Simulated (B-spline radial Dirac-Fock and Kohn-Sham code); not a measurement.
## Elastic scattering of 359 eV positrons by atomic francium

Model: relativistic (Dirac) partial waves in the static field of the Dirac-Fock atom, without polarisation or absorption potentials. Program: a radial finite-basis atomic code.

Input file task.json (cfg lists n, l and occupation; rrms is the nuclear radius in fm):

```json
{"items": [{
  "Z": 87,
  "q": 0,
  "cfg": [[1, 0, 2], [2, 0, 2], [2, 1, 6], [3, 0, 2], [3, 1, 6], [3, 2, 10], [4, 0, 2], [4, 1, 6], [4, 2, 10], [4, 3, 14], [5, 0, 2], [5, 1, 6], [5, 2, 10], [6, 0, 2], [6, 1, 6], [7, 0, 1]],
  "A": 223,
  "rrms": 5.6951,
  "do": "elastic",
  "energies": [[359.0, 1]],
  "theta": [0, 10, 20, 30, 40, 50, 60, 70, 80, 90, 100, 110, 120, 130, 140, 150, 160, 170, 180]
}]}
```

Run with: `python xray2_run.py task.json out`

```tsv
θ (°)	dσ/dΩ (a₀²/sr)
0	322
10	42.7
20	6.58
30	2.29
40	1.12
50	0.633
60	0.401
70	0.276
80	0.202
90	0.156
100	0.125
110	0.104
120	0.0895
130	0.0790
140	0.0715
150	0.0663
160	0.0628
170	0.0609
180	0.0602
```

The total elastic cross section is 20.6 a₀², the first transport cross section 2.31 a₀² and the second, weighted with (3/2) sin²θ, 4.15 a₀². The mean deflection is ⟨1 − cos θ⟩ = 0.112, and 2.9 % of the collisions scatter beyond 90°.

Values without a named source are computed, but for edge energies of neutral atoms, which are taken from tables.
